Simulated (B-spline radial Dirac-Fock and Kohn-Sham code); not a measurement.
**Widths and yields of inner-shell holes in Ac³⁺**

System: the Ac³⁺ ion in the configuration [Xe] 4f14 5d10 6s2 6p6, inside a Watson sphere of charge -3 and radius 2 Å (a model of the Madelung potential; inside it an electron's potential energy is raised by 21.6 eV).

Input of the calculation (task.json; shells as n, l, electrons):

```json
{"items": [{
  "Z": 89,
  "q": 3,
  "cfg": [[1, 0, 2], [2, 0, 2], [2, 1, 6], [3, 0, 2], [3, 1, 6], [3, 2, 10], [4, 0, 2], [4, 1, 6], [4, 2, 10], [4, 3, 14], [5, 0, 2], [5, 1, 6], [5, 2, 10], [6, 0, 2], [6, 1, 6]],
  "A": 227,
  "rrms": 5.6697,
  "watson": [-3, 2.0],
  "do": ["binding", "quiet", "decay"],
  "holes": ["K", "L1", "L2", "L3", "M1", "M2", "M3", "M4", "M5", "N1", "N2", "N3", "N4", "N5", "N6", "N7"]
}]}
```

Command: `python xray_run.py task.json out`

The computed values come from a radial B-spline solver: one-electron (LDA, Dirac) transition rates at Dirac-Fock energies.

Partial widths are in eV. Coster-Kronig decay leaves a hole in the same principal shell; its rates are the weakest part of the model, often 1.5 to 2.5 times too large and more for N holes. Holes without an open Auger channel, or with an unreliable SCF state, are not listed.

```
 hole  radiative  Auger  Coster-Kronig  total  fluorescence yield  lifetime (fs)
   1s       79.5   1.95              0   81.4               0.976        0.00808
   2s       2.07   2.19           11.3   15.5               0.134         0.0424
2p1/2       3.58   3.08          0.834   7.50               0.478         0.0878
2p3/2       3.06   4.42              0   7.48               0.409         0.0880
   3s     0.0939   1.54           17.6   19.2             0.00488         0.0342
3p1/2      0.103   1.66           12.6   14.4             0.00715         0.0458
3p3/2      0.113   2.25           8.66   11.0              0.0103         0.0597
3d3/2      0.143   3.04          0.210   3.40              0.0420          0.194
3d5/2      0.133   3.24              0   3.37              0.0394          0.195
   4s    0.00498  0.371           13.6   14.0            0.000357         0.0472
4p1/2    0.00642  0.403           13.0   13.4            0.000480         0.0493
4p3/2    0.00451  0.452           8.83   9.28            0.000486         0.0709
4d3/2    0.00333  0.558           5.42   5.98            0.000557          0.110
4d5/2    0.00262  0.639           5.77   6.41                   ?              ?
4f5/2   8.15e-05  0.112              0  0.113            0.000724           5.85
4f7/2   7.46e-05  0.118              0  0.118            0.000630           5.56
```

Q: What are the fluorescence yield and the lifetime of the 4d5/2 hole?

A: The yield is the radiative width over the total, 0.000409, and the lifetime is ħ/Γ = 0.103 fs.
